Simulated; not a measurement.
Intended: CHOS, charge +1, singlet, geometry from GFN2-xTB, HF/cc-pVDZ.

Input for the program:
Input:
```yaml
crystal:
  periodic: [false, false, false]
  atoms:
    - {symbol: O, position_ang: [-0.09767025, 0.01432788, -3.06547566]}
    - {symbol: C, position_ang: [0.05459398, -0.04007036, -0.76020332]}
    - {symbol: S, position_ang: [-0.04220121, 0.05037473, 2.08445275]}
    - {symbol: H, position_ang: [1.12901742, -0.68019656, -4.26621888]}
basis:
  gaussian:
    orbitals: cc-pVDZ
hamiltonian:
  xc: hf
total_charge: 1
```

The log (banner, timings and long lists left out):

```
Functional definition: HF
500 factors; integrals over basis functions are off by at most 1.4e-3 eV
mean field evaluation 1: about -13851.4221 eV, gradient 8.2e1 eV
mean field evaluation 2: about -13851.4230 eV, gradient 8.2e1 eV
mean field evaluation 4: about -13866.7802 eV, gradient 2.8e1 eV
mean field evaluation 8: about -13872.6316 eV, gradient 3.8e0 eV
mean field evaluation 16: about -13872.9420 eV, gradient 2.1e-1 eV
mean field evaluation 32: about -13873.3310 eV, gradient 1.6e-1 eV
mean field evaluation 64: about -13873.0136 eV, gradient 4.3e-1 eV
mean field evaluation 96: about -13873.1692 eV, gradient 6.2e-1 eV
mean field evaluation 128: about -13867.8036 eV, gradient 1.7e1 eV
mean field evaluation 160: about -13866.9360 eV, gradient 2.8e1 eV
mean field evaluation 192: about -13872.9385 eV, gradient 6.6e-1 eV
mean field evaluation 224: about -13867.1884 eV, gradient 7.7e0 eV
mean field evaluation 256: about -13870.6884 eV, gradient 7.0e0 eV
mean field evaluation 288: about -13870.0583 eV, gradient 1.1e0 eV
mean field evaluation 320: about -13869.9091 eV, gradient 2.5e0 eV
mean field evaluation 352: about -13872.9115 eV, gradient 7.0e-1 eV
mean field evaluation 384: about -13872.8966 eV, gradient 2.5e0 eV
mean field evaluation 416: about -13870.5868 eV, gradient 1.9e0 eV
mean field -13873.33182629 eV, -509.8355409341 hartree, gradient 8.7e-6 eV, S^2 0.000000; 5 other end points of the search recorded, 0 dependent functions left out
reference -13873.33182629 eV, -509.8355409341 hartree; 15, 15 occupied and 36, 36 virtual orbitals, 500 factors
Total energy: -13873.33182629 eV, -509.8355409341 hartree
```

Q: Why isn't this the intended calculation, and what should change?

A: Coordinates in bohr were typed under position_ang. The run ends without an error, but with the wrong result: -509.83554 Eh against -510.52344 Eh for the correct input (431.7 kcal/mol). Mend: convert them to ångström.
Input:
```diff
   atoms:
-    - {symbol: O, position_ang: [-0.09767025, 0.01432788, -3.06547566]}
-    - {symbol: C, position_ang: [0.05459398, -0.04007036, -0.76020332]}
-    - {symbol: S, position_ang: [-0.04220121, 0.05037473, 2.08445275]}
-    - {symbol: H, position_ang: [1.12901742, -0.68019656, -4.26621888]}
+    - {symbol: O, position_ang: [-0.05168487, 0.00758199, -1.62217986]}
+    - {symbol: C, position_ang: [0.02888989, -0.02120432, -0.40228227]}
+    - {symbol: S, position_ang: [-0.02233192, 0.02665716, 1.10304489]}
+    - {symbol: H, position_ang: [0.59745029, -0.35994452, -2.25758581]}
 basis:
```
